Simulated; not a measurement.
`CSBO[SiH3]` + `N[SiH](Cl)Cl` → `[SiH3]N[SiH](Cl)Cl` + `CSBO`  (ligand exchange at the Si–O bond)

Computed with an electronic-structure code on PBE0-D4/def2-TZVP structures; ΔE is electronic, products minus reactants. CCSD(T)/CBS adds triple-zeta CCSD(T) − MP2 to the extrapolated MP2 energy (def2 sets, frozen cores). Functionals use def2-TZVPP. B3LYP here is the variant with VWN-RPA as its local correlation; programs differ in this. One conformer a species, not always the lowest.

`CSBO[SiH3]`:

```xyz
12

C    -0.682   -1.789   -1.754
S    -0.350   -1.077   -0.125
B     0.156    0.603   -0.521
O     0.499    1.475    0.453
Si    0.586    1.413    2.104
H    -0.520   -1.037   -2.525
H    -0.014   -2.633   -1.921
H    -1.714   -2.133   -1.791
H     0.190    0.952   -1.668
H     1.521    0.338    2.522
H     1.088    2.731    2.555
H    -0.761    1.156    2.671
```

`N[SiH](Cl)Cl`:

Cartesian coordinates in Å:
```
N -0.882 -0.472 0.487
Si 0.359 0.409 -0.251
Cl 1.681 0.948 1.208
Cl 1.426 -0.616 -1.678
H -0.672 -1.169 1.184
H -1.718 -0.697 -0.029
H -0.194 1.597 -0.922
```

`[SiH3]N[SiH](Cl)Cl`:

Cartesian coordinates in Å:
```
Si -0.765 1.410 0.246
N 0.471 0.195 0.338
Si 0.496 -1.327 -0.412
Cl 2.355 -1.701 -1.178
Cl 0.092 -2.853 0.894
H -1.430 1.612 1.560
H -1.758 0.935 -0.748
H -0.191 2.710 -0.185
H 1.237 0.384 0.972
H -0.508 -1.363 -1.486
```

`CSBO`:

Cartesian coordinates in Å:
```
C 1.224 -0.994 -0.453
S 0.907 0.759 -0.130
B -0.829 0.754 0.318
O -1.406 1.941 0.630
H 0.316 -1.575 -0.301
H 1.564 -1.114 -1.481
H 2.000 -1.349 0.224
H -1.442 -0.279 0.334
H -2.334 1.857 0.858
```

```json
{"level": "B3LYP-D4", "ΔE (kcal/mol)": "8.7", "difference from CCSD(T)/CBS": "0.5"}
{"level": "PBE-QIDH", "ΔE (kcal/mol)": "7.7", "difference from CCSD(T)/CBS": "-0.5"}
{"level": "PBE", "ΔE (kcal/mol)": "7.1", "difference from CCSD(T)/CBS": "-1.1"}
{"level": "BLYP", "ΔE (kcal/mol)": "8.8", "difference from CCSD(T)/CBS": "0.6"}
{"level": "B3LYP", "ΔE (kcal/mol)": "8.9", "difference from CCSD(T)/CBS": "0.7"}
{"level": "BHLYP", "ΔE (kcal/mol)": "9.4", "difference from CCSD(T)/CBS": "1.2"}
{"level": "LC-ωPBE", "ΔE (kcal/mol)": "7.4", "difference from CCSD(T)/CBS": "-0.8"}
{"level": "MP2/def2-SVP", "ΔE (kcal/mol)": "5.6", "difference from CCSD(T)/CBS": "-2.6"}
{"level": "MP2/def2-TZVPP", "ΔE (kcal/mol)": "7.9", "difference from CCSD(T)/CBS": "-0.3"}
{"level": "CCSD/def2-TZVPP", "ΔE (kcal/mol)": "8.1", "difference from CCSD(T)/CBS": "-0.1"}
{"level": "CCSD(T)/CBS", "ΔE (kcal/mol)": "8.2", "difference from CCSD(T)/CBS": "0"}
```

Largest T1 diagnostic among the species: 0.013.

In def2-TZVPP, CCSD(T) changes the Hartree–Fock value by −2.5 kcal/mol (the triples alone add −0.3 kcal/mol) and MP2 changes it by −2.4 kcal/mol. At CCSD(T), def2-SVP lies −2.7 kcal/mol from the extrapolated value and def2-TZVPP −0.4 kcal/mol.

CCSD(T)/CBS has its own doubt, a few kJ/mol and more with outer-core shells, so smaller differences from it don't rank the levels.

Wall-clock times of runs on species here (7 to 12 atoms): LC-wPBE/def2-TZVPP single point (2 runs), 2.3 to 2.9 s each on 2 to 4 threads; PBE0-D4/def2-TZVPP single point (4 runs), 2.4 to 4.6 s each on 2 to 4 threads; CCSD(T)/def2-SVP single point (4 runs), 1.8 to 5 s each on 2 to 4 threads; PBE0-D4/def2-TZVP relaxation (4 runs), 29 to 72 s each on 2 to 4 threads; CCSD(T)/def2-TZVPP single point (4 runs), 4.2 s to 3 min each on 2 to 4 threads, plus one NVIDIA H100 GPU for one of the runs; PBE0-D4/def2-TZVP vibrational analysis (4 runs), 90 s to 2.9 min each on 2 to 4 threads. They ran on various AMD EPYC and Arm Neoverse processors. The hosts and some GPUs were shared, so the times are rough. The program was a development build.
